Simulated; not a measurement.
Geometry (Å), basis def2-TZVPP:
```xyz
2

N      0.00000     0.00000    -1.03778
S      0.00000     0.00000     0.45403
```

Output of a run of the program:

```
WARN dft: RAYON_NUM_THREADS=1 ignored (pool sized by the plan → 1); use --threads N
Functional definition: HF
integrals: 0.01 GiB planned
205 factors; integrals over basis functions are off by at most 1.3e0 eV
199 factors; integrals over basis functions are off by at most 7.3e-1 eV
mean field: 0.09 GiB planned
mean field evaluation 1: about -12296.4163 eV, gradient 1.7e1 eV
mean field evaluation 2: about -12296.8986 eV, gradient 1.6e1 eV
mean field evaluation 4: about -12298.0090 eV, gradient 1.1e0 eV
mean field evaluation 8: about -12298.0465 eV, gradient 4.6e-1 eV
mean field evaluation 16: about -12298.0253 eV, gradient 1.8e0 eV
mean field evaluation 32: about -12298.2769 eV, gradient 5.1e-6 eV
mean field -12298.27687976 eV, -451.9533392599 hartree, gradient 5.1e-6 eV, S^2 1.179131; 3 other end points of the search recorded, 0 dependent functions left out
6 core orbitals not correlated
reference -12298.27687976 eV, -451.9533392599 hartree; 6, 5 occupied and 61, 62 virtual orbitals, 199 factors
second order -8.36725000 eV of doubles, -0.00000000 eV of singles
Total energy: -12306.64412976 eV, -452.2608300257 hartree
```

Question: Write an input that produces this run.

Answer: This is not unique; one that fits is 
```yaml
crystal:
  periodic: [false, false, false]
  atoms:
    - {symbol: N, position_ang: [-0.00000000, -0.00000000, -1.03778016]}
    - {symbol: S, position_ang: [0.00000000, 0.00000000, 0.45402882]}
basis:
  gaussian:
    orbitals: def2-TZVPP
    fitting: {mean_field: def2-universal-jkfit, correlation: def2-TZVPP-RIFIT.json}
magnetization: {spin_polarized: true, initial_magnetization: 1}
correlation: {method: mp2, electrons: outside_noble_gas}
``` A basis named .json is the Basis Set Exchange file of that set.

The determinant is spin-contaminated: <S^2> is 1.18 against 0.75 for a pure state.

Keys are those of the program.
